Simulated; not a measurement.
Isomers of C3H10Ge, relaxed with PBE0-D4/def2-TZVP; electronic energies, one conformer each and not always the lowest. Functionals use def2-TZVPP; CBS adds triple-zeta CCSD(T) − MP2 to the MP2 limit of def2-TZVPP and def2-QZVPP.

Outer-core shells of Ge are correlated without core-valence functions. Scalar relativity is left out up to krypton. Spin–orbit coupling is left out.

Order them by energy at frozen-core CCSD(T)/CBS, lowest first. (Best estimate.)
A. `C[CH2][GeH2][CH3]`
B. `[CH3][GeH]([CH3])[CH3]`
C. `C[CH](C)[GeH3]`

B (0.0 kcal/mol), A (9.8 kcal/mol), C (17.2 kcal/mol).

How do B3LYP-D4, PBE0-D4, B2PLYP, HF/CBS(def2) place them (kcal/mol, against `[CH3][GeH]([CH3])[CH3]`)? (Best estimate.)

Computed: 
```
             isomer  B3LYP-D4  PBE0-D4  B2PLYP  HF/CBS(def2)
   `C[CH](C)[GeH3]`      17.0     16.9    18.2          16.8
`C[CH2][GeH2][CH3]`       9.6      9.5    10.1           9.1
```

B3LYP here is the variant with VWN-RPA as its local correlation; programs differ in this.

Wall-clock times of runs on species here (14 atoms): PBE0-D4/def2-TZVPP single point (3 runs), 2.4 to 10 s each; PBE0-D4/def2-TZVP vibrational analysis (3 runs), 2.5 to 12 min each. They ran on 2 to 4 threads of Intel Xeon Platinum 8488C (where recorded). Some hosts were shared, so the times are rough. The program was a development build.
